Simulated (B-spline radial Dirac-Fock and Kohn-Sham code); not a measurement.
Relativistic shifts of the levels of Sg⁵⁺

System: Sg⁵⁺ in the configuration 1s2 2s2 2p6 3s2 3p6 3d10 4s2 4p6 4d10 4f14 5s2 5p6 5d10 5f14 6s2 6p6 6d1 (predicted ground configuration).

Both columns are ΔSCF binding energies of the configuration average from an atomic code on a B-spline grid: non-relativistic Hartree-Fock with a point nucleus, and Dirac-Fock with a finite nucleus and the Coulomb interaction alone, averaged over the two j levels with weights 2j+1.

| shell | Hartree-Fock (eV) | Dirac-Fock (eV) | shift (eV) | shift (%) |
| --- | --- | --- | --- | --- |
| 1s | 135571.8 | 166029.3 | +30457.49 | +22.47 |
| 2s | 24405.4 | 33069.4 | +8664.01 | +35.50 |
| 2p | 23696.9 | 26731.7 | +3034.79 | +12.81 |
| 3s | 6551.2 | 8833.3 | +2282.08 | +34.83 |
| 3p | 6194.9 | 7081.7 | +886.75 | +14.31 |
| 3d | 5535.8 | 5506.9 | -28.97 | -0.52 |
| 4s | 1859.1 | 2520.0 | +660.94 | +35.55 |
| 4p | 1685.1 | 1936.2 | +251.10 | +14.90 |
| 4d | 1360.8 | 1350.9 | -9.89 | -0.73 |
| 4f | 905.2 | 837.1 | -68.13 | -7.53 |
| 5s | 487.5 | 668.6 | +181.20 | +37.17 |
| 5p | 412.3 | 474.6 | +62.28 | +15.11 |
| 5d | 276.9 | 269.4 | -7.56 | -2.73 |
| 5f | 107.3 | 91.69 | -15.64 | -14.57 |
| 6s | 120.2 | 157.8 | +37.62 | +31.29 |
| 6p | 94.14 | 104.2 | +10.08 | +10.71 |
| 6d | 59.56 | 57.06 | -2.50 | -4.20 |

Relativity binds 1s, 2s, 2p, 3s, 3p, 4s, 4p, 5s, 5p, 6s, 6p more strongly, among those listed most of all 5s in relative terms, and 3d, 4d, 4f, 5d, 5f, 6d more weakly, because the contracted s and p shells screen the nucleus better.

Values without a named source are computed, but for edge energies of neutral atoms, which are taken from tables.
